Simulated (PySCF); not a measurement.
This PySCF input asks for the NMR shieldings of `InChI=1S/C4H9ClGe/c1-4(2-5)3-6/h2H,3H2,1,6H3/b4-2+`; the geometry comes from GFN2-xTB.

```python
import basis_set_exchange as bse
import numpy as np
from pyscf import gto, dft
from pyscf.prop import nmr

atoms = """
C     1.283392   -0.998342    0.536411
C     0.747955    0.140241   -0.268799
C     1.366366    1.306117   -0.406684
Cl    2.887985    1.687317    0.316628
C    -0.578993   -0.083568   -0.915368
Ge   -2.076278    0.011845    0.384859
H     2.215700   -0.730813    1.024819
H     1.455622   -1.862213   -0.105339
H     0.553023   -1.284982    1.294933
H     0.965320    2.118764   -0.991781
H    -0.598340   -1.065945   -1.390329
H    -0.756940    0.663759   -1.689298
H    -2.003912    1.263984    1.192873
H    -3.386715   -0.012198   -0.337020
H    -2.078599   -1.145977    1.332183
"""
names = dict.fromkeys(["C", "Cl", "Ge", "H"], "pcSseg-1")
basis = {el: gto.basis.parse(bse.get_basis(n, elements=[el], fmt="nwchem")) for el, n in names.items()}
mol = gto.M(atom=atoms, basis=basis, charge=0, verbose=0)
mf = dft.RKS(mol, xc="PBE0")
mf.grids.level = 2
mf.grids.alignment = dft.numint.BLKSIZE   # the property module wants whole blocks of grid points
mf.conv_tol = 1e-9
mf.kernel()

calc = nmr.RKS(mf)   # GIAO
C = mf.mo_coeff
Co = C[:, mf.mo_occ > 0]
resp = mf.gen_response(singlet=True, hermi=2)
def vind(x):   # induced exchange potential for any number of trial vectors
    d = np.einsum("pi,xij,qj->xpq", C, 2 * x.reshape(-1, C.shape[1], Co.shape[1]), Co, optimize=True)
    return np.einsum("xpq,pi,qj->xij", resp(d - d.transpose(0, 2, 1)), C, Co, optimize=True).ravel()
mo1, _ = nmr.rhf.solve_mo1(calc, with_cphf=vind)
sigma = calc.kernel(mo1)
for i, s in enumerate(sigma):   # ppm
    w = np.linalg.eigvalsh((s + s.T) / 2)
    print("%2d %-2s iso %8.1f  s11 %8.1f  s22 %8.1f  s33 %8.1f" % (i, mol.atom_pure_symbol(i), w.mean(), *w))
```

Q: Give the expected output.

A: 
```
 0 C  iso    167.4  s11    152.2  s22    166.1  s33    183.8
 1 C  iso     41.5  s11    -72.0  s22     40.4  s33    156.1
 2 C  iso     64.8  s11    -23.0  s22    106.8  s33    110.5
 3 Cl iso    771.0  s11    567.5  s22    782.5  s33    963.0
 4 C  iso    164.5  s11    146.6  s22    154.2  s33    192.8
 5 Ge iso   1554.4  s11   1447.4  s22   1529.2  s33   1686.5
 6 H  iso     28.9  s11     23.1  s22     30.1  s33     33.5
 7 H  iso     30.2  s11     26.2  s22     27.7  s33     36.9
 8 H  iso     29.9  s11     24.3  s22     30.7  s33     34.8
 9 H  iso     25.9  s11     20.5  s22     27.2  s33     29.9
10 H  iso     29.9  s11     25.5  s22     28.4  s33     35.8
11 H  iso     29.6  s11     24.5  s22     29.1  s33     35.3
12 H  iso     28.4  s11     21.8  s22     24.0  s33     39.4
13 H  iso     28.1  s11     21.5  s22     22.4  s33     40.3
14 H  iso     27.9  s11     20.9  s22     24.0  s33     38.9
```

These numbers come from an equivalent density-fitted implementation of the same equations, which agrees with the script to about 0.01 ppm for H and up to a few tenths of a ppm for heavy atoms, so last digits may differ.

Relativistic effects, spin–orbit coupling among them, are left out; they matter for Ge and for the light atoms bonded to it.

Size and cost of the density-fitted run: 178 basis functions, 21 s wall time on 1 thread of an Arm Neoverse V2, shared host; peak memory 0.76 GiB.
